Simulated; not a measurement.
Values are calculated unless marked as measured or tabulated.
All-electron atom: the thorium ion Th4+ in [Rn]. Level of theory: scalar-relativistic Kohn-Sham, revPBE, spin-unpolarised, spherical densities, point nucleus (a radial shooting solver on a logarithmic mesh with Libxc functionals).

Local quantities along the radius. ELF = 1/(1 + alpha^2) is the electron localisation function; alpha = (tau - tau_W)/tau_unif compares the Pauli kinetic energy density with that of the uniform gas. tau is taken from the large components.

```
   r/bohr * ELF (the largest magnitude, 1, reaches the edge; | marks zero)
0.0008829 |                                                      *
 0.001197 |                                                      *
 0.001622 |                                                      *
  0.00218 |                                                      *
 0.002955 |                                                      *
 0.004005 |                                                      *
 0.005427 |                                                     *
 0.007355 |                                                    *
 0.009968 |                                               *
  0.01351 |                                *
  0.01831 |                  *
  0.02462 |                     *
  0.03336 |                                   *
  0.04521 |                                        *
  0.06128 |                           *
  0.08305 |                   *
   0.1126 |                                   *
   0.1525 |                                  *
   0.2067 |                *
   0.2779 |                                 *
   0.3767 |                                    *
   0.5105 |                 *
   0.6919 |                              *
   0.9377 |                              *
    1.271 |                   *
    1.722 |                                     *
    2.334 |                                       *
    3.138 |              *
    4.253 *
    5.764 *
```

On this mesh the ELF has minima near r = 0.021, 0.083, 0.21, 0.51, 1.3 bohr, which separate the shells, and maxima near 0.045 (0.74), 0.13 (0.71), 0.32 (0.71), 0.81 (0.66), 2.0 (0.77).

Cost: the calculation behind this needed 0.26 s of wall time on one thread (processor not recorded).
